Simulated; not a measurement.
Results of a calculation; reference values are marked as such.
Bi79+, 4 electrons, occupied as [He] 2s1.75 3d0.25 (fractional occupations, a model configuration).

Code: a radial shooting solver on a logarithmic mesh with Libxc functionals. Model: scalar-relativistic Kohn-Sham, SCAN, spin-polarised, spherical densities, finite nucleus; open shells are filled with parallel spins first (spin-orbit coupling, left out, can overturn this in heavy ions); meta-GGA in the generalised Kohn-Sham scheme; Fermi nuclear charge, rms radius 5.5211 fm.

Energy parts (hartree):
total: -9340.8680
kinetic: 11565.3222
electron-nucleus: -21050.6051
Hartree: 222.1440
exchange-correlation: -77.7291

Orbitals (lengths in bohr, moments of r in powers of bohr; r(max) is where P^2 peaks):
| orbital | occ. | eigenvalue (hartree) | <1/r> | <r> | <r^2> | r(max) |
|---|---|---|---|---|---|---|
| 1s up | 1 | -3717.111 | 103.5 | 0.01573 | 0.0003432 | 0.009644 |
| 1s down | 1 | -3716.863 | 103.5 | 0.01573 | 0.0003432 | 0.009645 |
| 2s up | 1 | -927.6781 | 25.34 | 0.06396 | 0.004836 | 0.05482 |
| 2s down | 0.75 | -926.5695 | 25.34 | 0.06396 | 0.004837 | 0.05482 |
| 3d up | 0.25 | -357.2344 | 9.169 | 0.1279 | 0.01878 | 0.1092 |

The highest occupied level is 3d up at -9720.8 eV. Summed over all electrons, <r^2> = 0.01385 bohr^2, which gives a Langevin (diamagnetic) susceptibility term of -0.011 x 10^-6 cm^3/mol. The density falls to 0.001 e/bohr^3 at r = 0.38 bohr. The spin density at the nucleus is 53047 e/bohr^3 (1s 216, 2s 52831).

Empty levels of this run are not shown, since the potential may be unsettled where no density lies.

Run time: the run behind this took 0.07 s (wall time) on one thread (processor not recorded).
